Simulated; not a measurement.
```yaml
crystal:
  periodic: [false, false, false]
  atoms:
    - {symbol: Cu, position_ang: [0.201628, 0.384697, 0.040517]}
    - {symbol: N, position_ang: [0.259208, 0.370983, 1.347544]}
    - {symbol: C, position_ang: [0.027466, -0.280798, 1.854055]}
    - {symbol: C, position_ang: [0.094925, -0.311837, 2.828144]}
    - {symbol: C, position_ang: [0.459120, 0.409307, 3.314717]}
    - {symbol: C, position_ang: [0.743563, 1.023849, 2.395645]}
    - {symbol: C, position_ang: [0.656021, 1.181885, 1.561640]}
    - {symbol: H, position_ang: [-0.255162, -0.919835, 1.242868]}
    - {symbol: H, position_ang: [-0.139044, -0.997243, 2.741969]}
    - {symbol: H, position_ang: [0.520526, 0.399517, 4.082154]}
    - {symbol: H, position_ang: [1.033987, 1.559697, 2.690061]}
    - {symbol: H, position_ang: [0.871545, 1.784972, 1.393229]}
    - {symbol: O, position_ang: [0.147003, 0.551095, -1.199954]}
    - {symbol: C, position_ang: [-0.218483, -0.161309, -1.519064]}
    - {symbol: C, position_ang: [-1.265021, -0.272418, -1.552227]}
    - {symbol: C, position_ang: [-0.105390, 0.142240, -2.795233]}
    - {symbol: C, position_ang: [0.278729, -0.928591, -1.622461]}
    - {symbol: H, position_ang: [-1.367784, -0.724164, -1.730406]}
    - {symbol: H, position_ang: [-1.151551, -0.559872, -0.816197]}
    - {symbol: H, position_ang: [-1.650297, 0.352641, -1.623089]}
    - {symbol: H, position_ang: [-0.414644, 0.835947, -2.898217]}
    - {symbol: H, position_ang: [-0.378093, -0.303784, -2.831487]}
    - {symbol: H, position_ang: [0.645292, 0.292578, -2.947322]}
    - {symbol: H, position_ang: [0.202774, -1.321685, -0.886105]}
    - {symbol: H, position_ang: [0.928198, -0.825676, -1.493940]}
    - {symbol: H, position_ang: [0.086335, -1.654562, -2.093141]}
basis:
  gaussian: {orbitals: aug-cc-pVDZ, fitting: {mean_field: def2-universal-jkfit}}
total_charge: -1
magnetization: {spin_polarized: true, initial_magnetization: 1}
hamiltonian: {xc: {name: B3LYP5}}
scf: {lower_state_search: off}
```

```sh
$ dft run in.yaml --threads 2 --pin off --events-out ev --progress --plain --max-ram 32768MiB --backend cuda --devices 0, --max-vram 18GiB
```

Output, abridged:

```
Functional definition: B3LYP5
1345 factors; integrals over basis functions are off by at most 2.2e-1 eV
mean field evaluation 1: about -57257.6214 eV, gradient 2.6e2 eV
mean field evaluation 2: about -55157.2161 eV, gradient 6.3e2 eV
mean field evaluation 4: about -56378.1633 eV, gradient 3.6e2 eV
mean field evaluation 8: about -57462.1031 eV, gradient 4.1e0 eV
mean field evaluation 16: about -57462.4846 eV, gradient 2.7e-2 eV
mean field -57462.48443636 eV, -2111.7073535655 hartree, gradient 2.3e-6 eV, S^2 0.750186; 0 other end points of the search recorded, 0 dependent functions left out
reference -57462.48466068 eV, -2111.7073618088 hartree; 57, 56 occupied and 381, 382 virtual orbitals, 1345 factors
Total energy: -57462.48466068 eV, -2111.7073618088 hartree
Checks for a lower state left out: stability, starts, cluster_reference, orbital_swaps, neighbouring_geometries, increment
```

(1) What is wrong with this run?

Answers

(1) The geometry is squeezed to about two thirds of its size. Self-consistency was reached. The result belongs to that input, not to the species as meant.

Cost: the run behind this (26 atoms in its input) took 21 s of wall time on one NVIDIA H100 GPU, with 2 threads of AMD EPYC 7R13. The host and GPU were shared with other jobs. The program was a development build.
